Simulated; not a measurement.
All-electron atom: Mc in [Rn] 5f14 6d10 7s2 7p3 (a chosen configuration; the ground configuration is not known). Calculated with a radial shooting solver on a logarithmic mesh with Libxc functionals: scalar-relativistic Kohn-Sham, OLYP, spin-unpolarised, spherical densities, point nucleus.

Local quantities along the radius. ELF = 1/(1 + alpha^2) is the electron localisation function; alpha = (tau - tau_W)/tau_unif compares the Pauli kinetic energy density with that of the uniform gas. tau is taken from the large components.

```
   r/bohr * ELF (the largest magnitude, 0.999, reaches the edge; | marks zero)
 0.001349 |                                                      *
 0.001858 |                                                      *
 0.002559 |                                                      *
 0.003552 |                                                     *
 0.004892 |                                                    *
 0.006736 |                                             *
 0.009277 |                           *
  0.01288 |                 *
  0.01774 |                          *
  0.02442 |                                       *
  0.03363 |                                      *
  0.04669 |                     *
   0.0643 |                        *
  0.08855 |                                     *
   0.1219 |                        *
   0.1693 |                         *
   0.2331 |                                     *
    0.321 |                  *
   0.4421 |                              *
   0.6137 |                               *
   0.8452 |                       *
    1.164 |                              *
    1.603 |                           *
    2.225 |                      *
    3.064 |                   *
     4.22 |                 *
    5.811 |       *
    8.067 |*
    11.11 *
```

On this mesh the ELF has minima near r = 0.013, 0.055, 0.14, 0.38, 0.85 bohr, which separate the shells, and maxima near 0.029 (0.76), 0.089 (0.69), 0.23 (0.70), 0.52 (0.65), 1.2 (0.56).

The calculation behind this took 0.23 s on one thread (processor not recorded).
